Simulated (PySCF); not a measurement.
A calculated (CAM-B3LYP, PySCF 2.14, cc-pVDZ-X2C, scalar relativity by spin-free X2C-1e) atom or ion has these occupied shells.

```json
{"shell": "1s β", "electrons": "1", "orbital energy (eV)": "-115556.2", "rms radius, mean of both spins (bohr)": "0.0153"}
{"shell": "1s α", "electrons": "1", "orbital energy (eV)": "-115556.2", "rms radius, mean of both spins (bohr)": "0.0153"}
{"shell": "2s β", "electrons": "1", "orbital energy (eV)": "-21649.0", "rms radius, mean of both spins (bohr)": "0.0619"}
{"shell": "2s α", "electrons": "1", "orbital energy (eV)": "-21649.0", "rms radius, mean of both spins (bohr)": "0.0619"}
{"shell": "2p α", "electrons": "3", "orbital energy (eV)": "-18152.4", "rms radius, mean of both spins (bohr)": "0.0583"}
{"shell": "2p β", "electrons": "3", "orbital energy (eV)": "-18152.4", "rms radius, mean of both spins (bohr)": "0.0583"}
{"shell": "3s α", "electrons": "1", "orbital energy (eV)": "-5496.9", "rms radius, mean of both spins (bohr)": "0.158"}
{"shell": "3s β", "electrons": "1", "orbital energy (eV)": "-5496.6", "rms radius, mean of both spins (bohr)": "0.158"}
{"shell": "3p α", "electrons": "3", "orbital energy (eV)": "-4518.2", "rms radius, mean of both spins (bohr)": "0.163"}
{"shell": "3p β", "electrons": "3", "orbital energy (eV)": "-4517.9", "rms radius, mean of both spins (bohr)": "0.163"}
{"shell": "3d α", "electrons": "5", "orbital energy (eV)": "-3600.8", "rms radius, mean of both spins (bohr)": "0.149"}
{"shell": "3d β", "electrons": "5", "orbital energy (eV)": "-3600.5", "rms radius, mean of both spins (bohr)": "0.149"}
{"shell": "4s α", "electrons": "1", "orbital energy (eV)": "-1422.1", "rms radius, mean of both spins (bohr)": "0.340"}
{"shell": "4s β", "electrons": "1", "orbital energy (eV)": "-1421.9", "rms radius, mean of both spins (bohr)": "0.340"}
{"shell": "4p α", "electrons": "3", "orbital energy (eV)": "-1099.0", "rms radius, mean of both spins (bohr)": "0.366"}
{"shell": "4p β", "electrons": "3", "orbital energy (eV)": "-1098.8", "rms radius, mean of both spins (bohr)": "0.366"}
{"shell": "4d α", "electrons": "5", "orbital energy (eV)": "-753.55", "rms radius, mean of both spins (bohr)": "0.384"}
{"shell": "4d β", "electrons": "5", "orbital energy (eV)": "-753.36", "rms radius, mean of both spins (bohr)": "0.384"}
{"shell": "4f α", "electrons": "7", "orbital energy (eV)": "-395.97", "rms radius, mean of both spins (bohr)": "0.384"}
{"shell": "4f β", "electrons": "7", "orbital energy (eV)": "-395.62", "rms radius, mean of both spins (bohr)": "0.384"}
{"shell": "5s α", "electrons": "1", "orbital energy (eV)": "-332.38", "rms radius, mean of both spins (bohr)": "0.708"}
{"shell": "5s β", "electrons": "1", "orbital energy (eV)": "-331.36", "rms radius, mean of both spins (bohr)": "0.708"}
{"shell": "5p α", "electrons": "3", "orbital energy (eV)": "-231.43", "rms radius, mean of both spins (bohr)": "0.794"}
{"shell": "5p β", "electrons": "3", "orbital energy (eV)": "-230.03", "rms radius, mean of both spins (bohr)": "0.794"}
{"shell": "5d α", "electrons": "5", "orbital energy (eV)": "-119.34", "rms radius, mean of both spins (bohr)": "0.944"}
{"shell": "5d β", "electrons": "5", "orbital energy (eV)": "-117.35", "rms radius, mean of both spins (bohr)": "0.944"}
{"shell": "6s α", "electrons": "1", "orbital energy (eV)": "-67.455", "rms radius, mean of both spins (bohr)": "1.56"}
{"shell": "6s β", "electrons": "1", "orbital energy (eV)": "-65.886", "rms radius, mean of both spins (bohr)": "1.56"}
{"shell": "6p α", "electrons": "3", "orbital energy (eV)": "-41.720", "rms radius, mean of both spins (bohr)": "1.90"}
{"shell": "6p β", "electrons": "3", "orbital energy (eV)": "-40.516", "rms radius, mean of both spins (bohr)": "1.90"}
{"shell": "5f α", "electrons": "3", "orbital energy (eV)": "-22.140", "rms radius, mean of both spins (bohr)": "1.56"}
{"shell": "7s β", "electrons": "1", "orbital energy (eV)": "-17.367", "rms radius, mean of both spins (bohr)": "3.91"}
```

(1) Name the element and its charge.

Answers

(1) U²⁺ (uranium, charge +2), in [Rn] 5f3 7s1, 7s spin antiparallel (an excited configuration).
